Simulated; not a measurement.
The nuclear charge of the radium ion Ra+ is varied continuously with 87 electrons held in [Rn] 7s1. Calculated with a radial shooting solver on a logarithmic mesh with Libxc functionals: scalar-relativistic Kohn-Sham, LDA (Slater exchange, Perdew-Wang correlation), spin-polarised, spherical densities, finite nucleus; open shells are filled with parallel spins first (spin-orbit coupling, left out, can overturn this in heavy ions); Fermi nuclear charge, rms radius 5.7211 fm. By the Hellmann-Feynman theorem dE/dZ = E(electron-nucleus)/Z, the electronic potential at the nucleus (averaged over a nucleus of fixed radius). The scalar-relativistic energy here is not variational (the density holds large components alone), so the two differ by a part that grows with Z.

\begin{tabular}{lrrrrr}
Z & E (hartree) & E(electron-nucleus)/Z (hartree) & HOMO & e(HOMO) (eV) & <r> HOMO (bohr) \\ \hline
87 & -24235.8699 & -699.587 & 7s & -2.495 & 5.334 \\
87.2 & -24377.6246 & -702.192 & 7s & -3.500 & 5.024 \\
87.4 & -24519.9151 & -704.800 & 7s & -4.577 & 4.775 \\
87.6 & -24662.7426 & -707.413 & 7s & -5.720 & 4.567 \\
87.8 & -24806.1078 & -710.030 & 7s & -6.924 & 4.389 \\
88 & -24950.0120 & -712.651 & 7s & -8.183 & 4.233 \\
88.2 & -25094.4562 & -715.278 & 7s & -9.497 & 4.095 \\
88.4 & -25239.4415 & -717.910 & 7s & -10.861 & 3.972 \\
88.6 & -25384.9690 & -720.547 & 7s & -12.274 & 3.860 \\
88.8 & -25531.0399 & -723.189 & 7s & -13.734 & 3.758 \\
89 & -25677.6554 & -725.837 & 7s & -15.241 & 3.664 \\
\end{tabular}

The central difference of E at Z = 88 is -720.871 hartree, to compare with the third column; the second derivative is -13.5 hartree.

Run times: 11 timed runs behind this took 0.32 to 0.34 s of wall time each (median 0.33 s), on one thread (processor not recorded).
